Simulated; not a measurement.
Relaxation path of Cl2H4O2Si2 (intended: SMILES O[Si@H](Cl)[Si@H](O)Cl) (bond Si2-Si4 stretched by 0.9 A). Calculation: PBE0/def2-TZVP, restricted.

SMILES: O[Si@H](Cl)[Si@H](O)Cl
```xyz
10

O     -2.6346     0.0562    -0.5793
Si    -1.4474    -0.0260     0.6577
Cl    -1.4251     1.7714     1.7318
Si     1.3728    -0.5062    -0.6224
O      2.5594    -0.5928     0.6148
Cl     1.8240     1.0740    -1.9203
H     -2.3701     0.8354    -1.1303
H     -1.7641    -1.1366     1.5676
H      1.3568    -1.7690    -1.3751
H      2.5284     0.2936     1.0555
```
Charge 0, spin multiplicity 1.

Energy above the end point at the optimiser's evaluations (trial steps that it rejected included):

```
evaluation | kcal/mol
        1 | ############################## 41.13
        2 | ################ 21.95
        3 | ####### 9.81
        4 | # 2.05
        5 | # 1.16
        6 | # 0.70
        7 |  0.35
        8 |  0.21
        9 |  0.06
       10 |  0.03
       11 |  0.01
       12 |  0.00
       13 |  0.00
       14 |  0.00
       15 |  0.00
```

Distances along the way (Å):

| evaluation | Si2–Si4 | O1–Si2 | Si4–O5 |
|---|---|---|---|
| 1 | 3.13 | 1.72 | 1.72 |
| 3 | 2.39 | 1.69 | 1.69 |
| 6 | 2.34 | 1.63 | 1.63 |
| 9 | 2.35 | 1.63 | 1.63 |
| 12 | 2.35 | 1.64 | 1.64 |
| 15 | 2.35 | 1.63 | 1.63 |

Outcome: the intended bonds are there; minimum (C2). Another start of this set ends 30.8 kcal/mol lower at this level (O[Si@H](Cl)O[SiH2]Cl; C1).
